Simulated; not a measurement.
Computed with an electronic-structure code on PBE0-D4/def2-TZVP structures; ΔE is electronic, products minus reactants. CCSD(T)/CBS is the MP2 limit (def2-TZVPP, def2-QZVPP) plus CCSD(T) − MP2 in def2-TZVPP, frozen cores. DFT in def2-TZVPP. B3LYP here is the variant with VWN-RPA as its local correlation; programs differ in this. Each species was taken in one conformer, which may not be the lowest. Close contacts that the SMILES don't draw, and that count in the energies: Cl···Al 2.50 Å in `[SiH3][CH2][AlH][SiH2]Cl`.

`[SiH3][CH2][AlH][SiH2]Cl` + `N[SiH2]CS[SiH3]` → `[SiH3][CH2][AlH][S][SiH3]` + `N[SiH2]C[SiH2]Cl`  (redistribution)

```csv
level,ΔE (kcal/mol),difference from CCSD(T)/CBS
PBE-D4,-41.6,6.0
r2SCAN-D4,-46.3,1.3
PBE0-D4,-44.5,3.1
B3LYP-D4,-46.0,1.6
ωB97X-V,-46.4,1.2
ωB97M-V,-46.8,0.8
B2PLYP,-47.7,-0.1
PBE,-41.8,5.8
r2SCAN,-46.3,1.3
PBE0,-44.6,3.0
B3LYP,-46.4,1.2
HF/def2-TZVPP,-53.0,-5.4
MP2/def2-TZVPP,-49.6,-2.0
SCS-MP2/def2-TZVPP,-49.0,-1.4
CCSD/def2-TZVPP,-48.2,-0.6
CCSD(T)/def2-TZVPP,-47.2,0.4
HF/def2-QZVPP,-53.1,-5.5
MP2/def2-QZVPP,-49.8,-2.2
SCS-MP2/def2-QZVPP,-49.4,-1.8
HF/CBS(def2),-53.1,-5.5
MP2/CBS(def2),-49.9,-2.3
CCSD/CBS(def2),-48.6,-1.0
CCSD(T)/CBS,-47.6,0
```

Largest T1 diagnostic among the species: 0.011.

In def2-TZVPP, CCSD(T) changes the Hartree–Fock value by +5.7 kcal/mol (the triples alone add +1.0 kcal/mol) and MP2 changes it by +3.4 kcal/mol. From PBE to PBE0 (25 % exact exchange), in def2-TZVPP and without D4, ΔE moves by −2.8 kcal/mol.

CCSD(T)/CBS has its own doubt, a few kJ/mol and more with outer-core shells, so smaller differences from it don't rank the levels.

Wall-clock times of runs on species here (13 to 14 atoms): PBE-D4/def2-TZVPP single point (4 runs), 2.3 to 4.8 s each on 2 to 4 threads, plus one NVIDIA H100 GPU for one of the runs; CCSD(T)/def2-TZVPP single point (4 runs), 3.8 s to 20 min each on 2 to 4 threads, plus one NVIDIA H100 GPU for one of the runs. They ran on AMD EPYC 7R13 or Arm Neoverse V1. The hosts and some GPUs were shared, so the times are rough. The program was a development build.
